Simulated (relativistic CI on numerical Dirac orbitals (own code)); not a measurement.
**Level scheme of No82+**

These numbers are calculated, not measured: Dirac-Coulomb-Breit CI, separate exchange-only KLI orbitals for each configuration, QED by a radiative potential, unscaled Slater integrals (own radial code, finite nucleus).

Configurations in the expansion (outside the closed core [Ne]): 3s2 3p6 3d2, 3s2 3p5 3d3, 3s 3p6 3d3, 3s2 3p6 3d 4s, 3s2 3p6 3d 4p, 3s2 3p6 3d 4d, 3s2 3p5 3d2 4s, 3s2 3p6 3d 4f, 3s2 3p5 3d2 4p, 3s2 3p6 4s2, 3s2 3p5 3d2 4d, 3p6 3d4, 3p5 3d5, 3p5 3d4 4s. Double excitations out of closed p, d and f shells are left out; levels of such configurations are missing from the list, as are those of other unlisted configurations, and high levels can miss mixing partners. These lack a partner that the ground configuration has and come out too high: 3s2 3p5 3d2 4p, 3s2 3p5 3d2 4d.

The lowest level is 3s2 3p6 3d2 3F_2, with 69 % of that term; Hund's rules for 3s2 3p6 3d2 give 3F with J = 2, in agreement.

| No. | Configuration | Term | J | E (Ry) | % | Landé g | Lifetime (s) | jj configuration (%) |
| --- | --- | --- | --- | --- | --- | --- | --- | --- |
| 1 | 3s2 3p6 3d2 | 3F | 2 | 0.0000 | 69 | 0.763 |  | 3d3/2^2 (100) |
| 2 | 3s2 3p6 3d2 | 3P | 0 | 2.8619 | 64 |  | 1.96e-02 | 3d3/2^2 (100) |
| 3 | 3s2 3p6 3d2 | 3F | 3 | 24.3497 | 100 | 1.058 | 3.03e-09 | 3d3/2 3d5/2 (100) |
| 4 | 3s2 3p6 3d2 | 3P | 2 | 25.5205 | 50 | 1.146 | 6.64e-09 | 3d3/2 3d5/2 (100) |
| 5 | 3s2 3p6 3d2 | 1G | 4 | 25.8536 | 77 | 1.032 | 6.57e-06 | 3d3/2 3d5/2 (100) |
| 6 | 3s2 3p6 3d2 | 3P | 1 | 26.2032 | 100 | 1.477 | 4.79e-09 | 3d3/2 3d5/2 (100) |
| 7 | 3s2 3p5 3d3 | 3D° | 2 | 31.0062 | 28 | 1.054 | 3.37e-11 | 3p3/2^3 3d3/2^3 (100) |
| 8 | 3s2 3p5 3d3 | 3P° | 1 | 31.8522 | 25 | 1.025 | 1.88e-11 | 3p3/2^3 3d3/2^3 (99) |
| 9 | 3s2 3p5 3d3 | 3F° | 3 | 32.0667 | 26 | 1.039 | 7.00e-11 | 3p3/2^3 3d3/2^3 (100) |
| 10 | 3s2 3p5 3d3 | 3P° | 0 | 32.1036 | 52 |  | 6.18e-07 | 3p3/2^3 3d3/2^3 (100) |
| 11 | 3s2 3p6 3d2 | 3F | 4 | 49.5645 | 77 | 1.168 | 2.36e-09 | 3d5/2^2 (100) |
| 12 | 3s2 3p6 3d2 | 1D | 2 | 50.6460 | 48 | 1.181 | 2.31e-09 | 3d5/2^2 (100) |
| 13 | 3s2 3p6 3d2 | 1S | 0 | 53.3897 | 64 |  | 1.97e-09 | 3d5/2^2 (100) |
| 14 | 3s2 3p5 3d3 | 5F° | 3 | 54.2364 | 38 | 1.233 | 4.28e-11 | 3p3/2^3 3d3/2^2 3d5/2 (100) |
| 15 | 3s2 3p5 3d3 | 5G° | 4 | 54.8244 | 33 | 1.162 | 8.88e-11 | 3p3/2^3 3d3/2^2 3d5/2 (100) |
| 16 | 3s2 3p5 3d3 | 3P° | 2 | 55.0584 | 22 | 1.356 | 5.17e-11 | 3p3/2^3 3d3/2^2 3d5/2 (100) |
| 17 | 3s2 3p5 3d3 | 3H° | 6 | 55.4761 | 41 | 1.081 | 2.97e-02 | 3p3/2^3 3d3/2^2 3d5/2 (100) |
| 18 | 3s2 3p5 3d3 | 5D° | 2 | 55.5426 | 39 | 1.202 | 1.39e-11 | 3p3/2^3 3d3/2^2 3d5/2 (99) |
| 19 | 3s2 3p5 3d3 | 3G° | 5 | 55.6215 | 34 | 1.112 | 3.98e-11 | 3p3/2^3 3d3/2^2 3d5/2 (100) |
| 20 | 3s2 3p5 3d3 | 5D° | 1 | 55.6277 | 39 | 0.982 | 1.85e-11 | 3p3/2^3 3d3/2^2 3d5/2 (100) |
| 21 | 3s2 3p5 3d3 | 3G° | 3 | 55.8509 | 42 | 1.037 | 4.13e-11 | 3p3/2^3 3d3/2^2 3d5/2 (100) |
| 22 | 3s2 3p5 3d3 | 3F° | 4 | 55.8697 | 26 | 1.028 | 3.68e-11 | 3p3/2^3 3d3/2^2 3d5/2 (100) |
| 23 | 3s2 3p5 3d3 | 5D° | 0 | 55.8943 | 42 |  | 3.74e-11 | 3p3/2^3 3d3/2^2 3d5/2 (99) |
| 24 | 3s2 3p5 3d3 | 3G° | 4 | 56.5487 | 37 | 1.073 | 1.06e-10 | 3p3/2^3 3d3/2^2 3d5/2 (100) |
| 25 | 3s2 3p5 3d3 | 3D° | 2 | 56.8403 | 34 | 1.192 | 3.51e-11 | 3p3/2^3 3d3/2^2 3d5/2 (100) |
| 26 | 3s2 3p5 3d3 | 3S° | 1 | 56.9804 | 32 | 1.617 | 1.25e-11 | 3p3/2^3 3d3/2^2 3d5/2 (100) |
| 27 | 3s2 3p5 3d3 | 3G° | 3 | 57.0640 | 27 | 1.101 | 2.11e-11 | 3p3/2^3 3d3/2^2 3d5/2 (99) |
| 28 | 3s2 3p5 3d3 | 1H° | 5 | 57.3508 | 33 | 1.044 | 9.31e-11 | 3p3/2^3 3d3/2^2 3d5/2 (100) |
| 29 | 3s2 3p5 3d3 | 3F° | 4 | 59.0285 | 48 | 1.189 | 8.52e-11 | 3p3/2^3 3d3/2^2 3d5/2 (99) |
| 30 | 3s2 3p5 3d3 | 3P° | 2 | 59.5142 | 26 | 1.139 | 1.33e-12 | 3p3/2^3 3d3/2^2 3d5/2 (99) |
| 31 | 3s2 3p5 3d3 | 3G° | 3 | 60.3349 | 49 | 0.909 | 2.02e-13 | 3p3/2^3 3d3/2^2 3d5/2 (99) |
| 32 | 3s2 3p5 3d3 | 3D° | 1 | 60.3593 | 47 | 0.701 | 1.88e-13 | 3p3/2^3 3d3/2^2 3d5/2 (99) |
| 33 | 3s2 3p5 3d3 | 3F° | 2 | 60.6120 | 47 | 0.866 | 2.01e-13 | 3p3/2^3 3d3/2^2 3d5/2 (100) |
| 34 | 3s2 3p5 3d3 | 3D° | 3 | 60.7894 | 41 | 1.160 | 1.15e-12 | 3p3/2^3 3d3/2^2 3d5/2 (99) |
| 35 | 3s2 3p5 3d3 | 3D° | 1 | 63.5857 | 34 | 0.998 | 1.64e-13 | 3p3/2^3 3d3/2^2 3d5/2 (99) |
| 36 | 3s2 3p5 3d3 | 5F° | 4 | 78.7237 | 35 | 1.232 | 1.12e-10 | 3p3/2^3 3d3/2 3d5/2^2 (100) |
| 37 | 3s2 3p5 3d3 | 5G° | 5 | 79.1465 | 51 | 1.200 | 2.57e-11 | 3p3/2^3 3d3/2 3d5/2^2 (100) |
| 38 | 3s2 3p5 3d3 | 5G° | 6 | 79.4897 | 47 | 1.160 | 3.01e-09 | 3p3/2^3 3d3/2 3d5/2^2 (100) |
| 39 | 3s2 3p5 3d3 | 3D° | 2 | 79.5817 | 31 | 1.154 | 4.99e-11 | 3p3/2^3 3d3/2 3d5/2^2 (100) |
| 40 | 3s2 3p5 3d3 | 3I° | 7 | 80.1259 | 100 | 1.117 | 8.35e-09 | 3p3/2^3 3d3/2 3d5/2^2 (100) |
| 41 | 3s2 3p5 3d3 | 3G° | 5 | 80.4341 | 37 | 1.138 | 3.90e-11 | 3p3/2^3 3d3/2 3d5/2^2 (100) |
| 42 | 3s2 3p5 3d3 | 3G° | 3 | 80.5082 | 24 | 1.136 | 3.63e-12 | 3p3/2^3 3d3/2 3d5/2^2 (100) |
| 43 | 3s2 3p5 3d3 | 3F° | 4 | 80.5423 | 29 | 1.195 | 1.07e-11 | 3p3/2^3 3d3/2 3d5/2^2 (100) |
| 44 | 3s2 3p5 3d3 | 3P° | 1 | 80.6371 | 60 | 1.478 | 2.04e-11 | 3p3/2^3 3d3/2 3d5/2^2 (100) |
| 45 | 3s2 3p5 3d3 | 3D° | 2 | 80.7057 | 32 | 1.371 | 2.72e-12 | 3p3/2^3 3d3/2 3d5/2^2 (100) |

Energies count from the lowest computed level; ° marks odd parity; lifetimes are radiative, by E1, M1, E2, M2, E3 decay to levels of this space only. Filled j subshells are mostly left out of the jj labels.

The mean weight of the leading LS term, summed over parents, in these 45 levels is 45 %, and that of the leading jj configuration (from the same eigenvectors) 100 %, so jj coupling describes them better and the LS labels are nominal.

At this charge energies of transitions that change n are usually good to better than 1 %, and those within a shell (Δn = 0) to a few per cent.

LS names give the leading component of a level, which can be under half, so a name can repeat, a term be missing and a line seem to break the LS rules.

Timing: the run behind this took 0.69 s of wall time on one thread of Intel Xeon 6975P-C (Granite Rapids). The host was shared with other jobs.
